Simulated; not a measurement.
Start from `C[Si](C)(F)F` and change one atom or group to get `CC(C)(C)C[Si](C)(F)F`.

PBE0-D4/def2-TZVP geometries, multiplicity 1. Each molecule was computed in one conformer, which needn't be the lowest.

| property | `C[Si](C)(F)F` |
| --- | --- |
| HOMO–LUMO gap (PBE/def2-TZVPP) / eV | 7.71 |
| size of the dipole moment (PBE/def2-TZVPP) / D | 2.24 |
| HOMO energy (ωB97M-V/def2-TZVPP) / eV | -11.23 |
| LUMO energy (PBE0/def2-TZVPP) / eV | 0.95 |
| size of the dipole moment (B3LYP/def2-TZVPP) / D | 2.32 |
| LUMO energy (PBE/def2-TZVPP) / eV | 0.17 |

(1) Give the same properties after the change, and the shifts. (An estimate is asked.)

Results:

(1) Computed: 
| property | `CC(C)(C)C[Si](C)(F)F` | shift |
| --- | --- | --- |
| HOMO–LUMO gap (PBE/def2-TZVPP) / eV | 6.93 | -0.78 |
| size of the dipole moment (PBE/def2-TZVPP) / D | 2.10 | -0.14 |
| HOMO energy (ωB97M-V/def2-TZVPP) / eV | -10.59 | 0.64 |
| LUMO energy (PBE0/def2-TZVPP) / eV | 0.72 | -0.23 |
| size of the dipole moment (B3LYP/def2-TZVPP) / D | 2.17 | -0.15 |
| LUMO energy (PBE/def2-TZVPP) / eV | -0.08 | -0.25 |

With PBE0 the HOMO rises by 0.62 eV and the LUMO falls by 0.23 eV, so the gap narrows by about 0.85 eV. PBE moves the HOMO by 0.53 eV and ωB97M-V by 0.64 eV. Dipoles are sizes alone; their direction can turn.

B3LYP here is the variant with VWN-RPA as its local correlation; programs differ in this.

Positive LUMOs are unbound, so they and the gaps depend on the basis.

Wall-clock times of runs on species here (11 to 23 atoms): PBE0-D4/def2-TZVPP single point (2 runs), 2.6 to 13 s each on 4 to 6 threads, plus one NVIDIA H100 GPU for one of the runs; PBE0-D4/def2-TZVP vibrational analysis, 2 min on 4 threads. The processor was Arm Neoverse V2 (where recorded). Some hosts and some GPUs were shared with other jobs. The program was a development build.
